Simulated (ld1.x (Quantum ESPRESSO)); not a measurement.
# u(r) = r·R(r): atom against pseudo-atom (neptunium (Np))

Columns: radius, all-electron u(r) and pseudo u(r) of the 6d shell (level -2.26 eV) of neptunium in the configuration [Xe] 4f14 5d10 6s2 5f4 6p6 6d1 7s2 7p0; PBE, scalar-relativistic, TM scheme, ld1.x (Quantum ESPRESSO) 7.5.

```json
{"r (bohr)": "0.150", "all-electron": "0.0069", "pseudo": "-0.0008"}
{"r (bohr)": "0.300", "all-electron": "-0.1527", "pseudo": "-0.0066"}
{"r (bohr)": "0.450", "all-electron": "0.0724", "pseudo": "-0.0215"}
{"r (bohr)": "0.600", "all-electron": "0.2419", "pseudo": "-0.0486"}
{"r (bohr)": "0.750", "all-electron": "0.2471", "pseudo": "-0.0889"}
{"r (bohr)": "0.900", "all-electron": "0.1433", "pseudo": "-0.1419"}
{"r (bohr)": "1.050", "all-electron": "-0.0029", "pseudo": "-0.2049"}
{"r (bohr)": "1.200", "all-electron": "-0.1504", "pseudo": "-0.2740"}
{"r (bohr)": "1.350", "all-electron": "-0.2798", "pseudo": "-0.3443"}
{"r (bohr)": "1.500", "all-electron": "-0.3845", "pseudo": "-0.4111"}
{"r (bohr)": "1.650", "all-electron": "-0.4639", "pseudo": "-0.4701"}
{"r (bohr)": "1.800", "all-electron": "-0.5209", "pseudo": "-0.5183"}
{"r (bohr)": "1.950", "all-electron": "-0.5589", "pseudo": "-0.5543"}
{"r (bohr)": "2.100", "all-electron": "-0.5817", "pseudo": "-0.5780"}
{"r (bohr)": "2.250", "all-electron": "-0.5925", "pseudo": "-0.5904"}
{"r (bohr)": "2.400", "all-electron": "-0.5943", "pseudo": "-0.5934"}
{"r (bohr)": "2.550", "all-electron": "-0.5893", "pseudo": "-0.5891"}
{"r (bohr)": "2.700", "all-electron": "-0.5794", "pseudo": "-0.5794"}
{"r (bohr)": "2.850", "all-electron": "-0.5660", "pseudo": "-0.5660"}
{"r (bohr)": "3.000", "all-electron": "-0.5501", "pseudo": "-0.5501"}
{"r (bohr)": "3.150", "all-electron": "-0.5326", "pseudo": "-0.5326"}
{"r (bohr)": "3.300", "all-electron": "-0.5139", "pseudo": "-0.5139"}
{"r (bohr)": "3.450", "all-electron": "-0.4946", "pseudo": "-0.4946"}
{"r (bohr)": "3.600", "all-electron": "-0.4749", "pseudo": "-0.4749"}
{"r (bohr)": "3.750", "all-electron": "-0.4551", "pseudo": "-0.4551"}
{"r (bohr)": "3.900", "all-electron": "-0.4352", "pseudo": "-0.4352"}
```

Question: How many radial nodes do the two functions have?

Answer: The all-electron 6d function has n − l − 1 = 3; the pseudo-wave has 0, since the states of the same l below it are removed with the core.

Question: At about which radius was the pseudo-wave matched?

Answer: 3.00 bohr. The columns agree to 0.0005 from 2.55 bohr on; several derivatives are matched, so the curves merge somewhat inside the radius.

Question: Is the pseudo-wave norm-conserving?

Answer: Yes: the TM scheme keeps the norm inside the radius equal to the all-electron one, which fixes the energy derivative of the logarithmic derivative at the level.

The calculation behind this took 2 s of wall time on one thread (processor not recorded).
